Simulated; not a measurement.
The numbers below are computed, except where a source is named.
Db3+, 102 electrons, occupied as [Rn] 5f14 6d2. Code: a radial shooting solver on a logarithmic mesh with Libxc functionals. Model: Dirac Kohn-Sham, PBE, spin-unpolarised, spherical densities, point nucleus; open shells are shared between the two j in proportion to 2j + 1.

Unscreened Slater integrals over Kohn-Sham orbitals (eV). Large and small components are both included.

integral,value
"F0(6d5/2,6d5/2)",11.614
"F2(6d5/2,6d5/2)",6.2236
"F4(6d5/2,6d5/2)",4.1574
"F0(6d5/2,6d3/2)",11.910
"F2(6d5/2,6d3/2)",6.3618
"G2(6d5/2,6d3/2)",6.3398
"G4(6d5/2,6d3/2)",4.2366
"F0(6d5/2,5f7/2)",14.473
"F2(6d5/2,5f7/2)",4.2768
"F4(6d5/2,5f7/2)",2.1445
"G1(6d5/2,5f7/2)",1.8333
"G3(6d5/2,5f7/2)",1.5003
"G5(6d5/2,5f7/2)",1.1664
"F0(6d5/2,5f5/2)",14.521
"F2(6d5/2,5f5/2)",4.1610
"F4(6d5/2,5f5/2)",2.0540
"G1(6d5/2,5f5/2)",1.6604
"G3(6d5/2,5f5/2)",1.3896
"G5(6d5/2,5f5/2)",1.0883
"F0(6d3/2,6d3/2)",12.236
"F2(6d3/2,6d3/2)",6.5476
"F0(6d3/2,5f7/2)",15.164
"F2(6d3/2,5f7/2)",4.7430
"G3(6d3/2,5f7/2)",1.7839
"G5(6d3/2,5f7/2)",1.3751
"F0(6d3/2,5f5/2)",15.218
"F2(6d3/2,5f5/2)",4.6216
"G1(6d3/2,5f5/2)",2.0399
"G3(6d3/2,5f5/2)",1.6572
"F0(5f7/2,5f7/2)",27.114
"F2(5f7/2,5f7/2)",13.570
"F4(5f7/2,5f7/2)",8.9260
"F6(5f7/2,5f7/2)",6.5825
"F0(5f7/2,5f5/2)",27.488
"F2(5f7/2,5f5/2)",13.760
"F4(5f7/2,5f5/2)",9.0555
"G2(5f7/2,5f5/2)",13.729
"G4(5f7/2,5f5/2)",9.0389
"G6(5f7/2,5f5/2)",6.6687
"F0(5f5/2,5f5/2)",27.877
"F2(5f5/2,5f5/2)",13.971
"F4(5f5/2,5f5/2)",9.2030

Run time: the run behind this needed 0.27 s (wall time) on one thread (processor not recorded).
